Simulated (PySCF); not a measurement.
C2H7N2, SMILES [NH]CCN (connectivity only; charge and spin as stated), charge -1, multiplicity 1. Atoms are numbered in the order given.

```xyz
11

N      1.8970    -0.2903    -0.5189
C      0.7414    -0.2000     0.2808
C     -0.6302     0.0804    -0.4198
N     -1.7388     0.1448     0.5627
H      2.0725     0.6432    -0.9311
H      0.7341     0.6063     1.1275
H      0.5931    -1.1605     0.8444
H     -0.8210    -0.7335    -1.1509
H     -0.5070     1.0250    -1.0037
H     -1.3523     0.5999     1.4063
H     -2.4938     0.7560     0.2360
```
Charge -1, spin multiplicity 1.

Coordinates come from a PBE-D3(BJ)/def2-SVPD optimisation. The spin state was assumed, not searched. The isomer is the one that the SMILES or the coordinates give; other isomers of the formula were not compared. One conformer was computed; it need not be the lowest.

Method: PBE/pcSseg-1 in PySCF.

GIAO shieldings, no solvent; atoms listed in one row are averaged. δ = σ(ref) − σ: ¹⁵N against NH3 (σ = 267.0 ppm); ¹³C against TMS (σ = 182.0 ppm); ¹H against TMS (σ = 31.49 ppm), references at their B3LYP-D3(BJ)/def2-TZVP geometries, non-relativistic.

```json
[
 {"nucleus": "¹⁵N", "atoms": "N1", "count": "1", "δ (ppm)": "100.3"},
 {"nucleus": "¹⁵N", "atoms": "N4", "count": "1", "δ (ppm)": "31.5"},
 {"nucleus": "¹³C", "atoms": "C2", "count": "1", "δ (ppm)": "88.0"},
 {"nucleus": "¹³C", "atoms": "C3", "count": "1", "δ (ppm)": "74.9"},
 {"nucleus": "¹H", "atoms": "H6", "count": "1", "δ (ppm)": "6.44"},
 {"nucleus": "¹H", "atoms": "H7", "count": "1", "δ (ppm)": "4.73"},
 {"nucleus": "¹H", "atoms": "H8", "count": "1", "δ (ppm)": "2.31"},
 {"nucleus": "¹H", "atoms": "H9", "count": "1", "δ (ppm)": "2.01"},
 {"nucleus": "¹H", "atoms": "H10", "count": "1", "δ (ppm)": "1.89"},
 {"nucleus": "¹H", "atoms": "H11", "count": "1", "δ (ppm)": "-0.27"},
 {"nucleus": "¹H", "atoms": "H5", "count": "1", "δ (ppm)": "-1.46"}
]
```
